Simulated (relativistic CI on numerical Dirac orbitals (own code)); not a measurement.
Computed by Dirac-Coulomb-Breit CI, separate exchange-only KLI orbitals for each configuration, model QED (radiative potential, 1s self-energy scaled to tabulated hydrogen-like ionisation energies), unscaled Slater integrals (own radial code, finite nucleus).

The strongest absorption lines from the ground level of an ion, among the configurations computed and to levels below about 9350 eV (vacuum wavelength in Å, gf): 1.7929 (0.079), 1.8344 (0.071), 2.4501 (0.22), 2.5491 (0.0023), 2.6124 (0.26), 5.2172 (0.0003), 12.557 (0.74), 62.194 (0.049).

Question: Which ion is it?
A. W⁶²⁺
B. Rn⁷⁶⁺
C. Rn⁷²⁺
D. Rn⁷⁴⁺

Answer: D. Rn⁷⁴⁺ has 12 electrons and the ground level 3s² ¹S0; the strongest line goes to 3s3p ¹P°1. The pattern of lines fixes the number of electrons, and along that sequence the line energies rise steadily with the charge (about as its square where n changes within one kind of shell, about linearly where n is kept but much faster in heavy ions where fine structure, which grows about as Z⁴, sets the gap, and irregularly where shells cross), which fixes Z. Configurations outside the model, such as inner-shell arrays, can give stronger lines. At this charge energies of transitions that change n are usually good to better than 1 %, and those within a shell (Δn = 0) to a few per cent.

LS names give the leading component of a level, which can be under half, so a name can repeat, a term be missing and a line seem to break the LS rules.

Run time: the calculation behind this took 0.64 s (wall time) on one thread (processor not recorded).
